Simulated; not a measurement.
A nudged elastic band was laid between two geometries of CH$_{4}$BrClMg (8 atoms, charge 0, multiplicity 1).

Computed with an electronic-structure code, RKS PBE0-D4/def2-SVP.

```
movable images  : 9
climbing image  : yes
spring          : 5.0 eV/Å²
optimiser       : quadratic models (default)
start path      : through a guess of the saddle point
force threshold : 0.05 eV/Å
iteration limit : 60
end points      : relaxed
```

First end point:

```xyz
8
Properties=species:S:1:pos:R:3
Mg -0.628 -1.431 0.251
Br -0.980 -1.318 2.579
Cl -0.597 -2.207 -1.813
H 0.117 0.870 0.855
C 0.431 0.971 -0.197
H 1.227 0.256 -0.461
H 0.845 1.982 -0.316
H -0.414 0.877 -0.898
```

Last end point:

```xyz
8
Properties=species:S:1:pos:R:3
Mg -0.436 -0.923 -0.655
Br -0.701 -1.151 2.215
Cl -1.406 -2.874 -1.109
H -0.076 0.104 2.480
C 0.514 0.935 -0.727
H 1.475 0.919 -0.184
H -0.106 1.724 -0.264
H 0.735 1.268 -1.755
```

(1) Which bonds break or form, and what moves?

(2) What energy profile does the band end with?

(3) What is the geometry of the highest image?

(4) What are the harmonic wavenumbers there?

The band took 10 iterations and about 4 core-minutes.

Answers

(1) Bonds broken: H4–C5. Bonds formed: Br2–H4.

(2) The run converged. The highest image is number 7 of 0 to 10, 215.1 kJ/mol above the first end and 9.1 kJ/mol above the last; the last end lies 206.0 kJ/mol above the first. A vibrational analysis at the climbing image gives one clearly imaginary mode, 178i cm⁻¹: a first-order saddle point. The orbitals stay closed-shell, which can raise the energy where a bond breaks towards radicals; this wasn't checked here.

| image | path coordinate (Å) | energy (kJ/mol) | H4–C5 (Å) | Br2–H4 (Å) |
| --- | --- | --- | --- | --- |
| 0 | 0.00 | 0.0 | 1.10 | 2.99 |
| 1 | 0.48 | 0.2 | 1.10 | 2.98 |
| 2 | 0.96 | 2.2 | 1.10 | 2.86 |
| 3 | 1.44 | 9.2 | 1.10 | 2.68 |
| 4 | 1.92 | 29.4 | 1.11 | 2.42 |
| 5 | 2.40 | 90.8 | 1.19 | 2.09 |
| 6 | 2.88 | 198.2 | 1.58 | 1.70 |
| 7 | 3.36 | 215.1 | 2.04 | 1.48 |
| 8 | 3.95 | 210.6 | 2.58 | 1.43 |
| 9 | 4.54 | 206.6 | 3.12 | 1.43 |
| 10 | 5.13 | 206.0 | 3.36 | 1.43 |

(3) 
```xyz
8
Properties=species:S:1:pos:R:3:forces:R:3
Mg -0.430 -1.066 -0.480 0.00 0.01 0.00
Br -0.687 -0.791 2.342 0.00 0.01 -0.01
Cl -1.176 -2.948 -1.373 0.00 0.00 0.00
H -0.155 0.228 1.417 -0.01 -0.01 0.01
C 0.466 0.857 -0.426 -0.01 -0.02 -0.01
H 1.566 0.762 -0.419 0.00 0.01 0.00
H 0.220 1.629 0.328 0.01 0.00 0.00
H 0.196 1.329 -1.389 0.00 0.00 0.00
```

(4) 178i, 60, 78, 119, 168, 289, 382, 413, 574, 631, 664, 1189, 1413, 1423, 2134, 3017, 3094, 3125 cm⁻¹.

Run time: 2.4 min on 2 threads of Intel(R) Xeon(R) 6975P-C (Granite Rapids), on a shared host, peak memory 0.26 GiB.
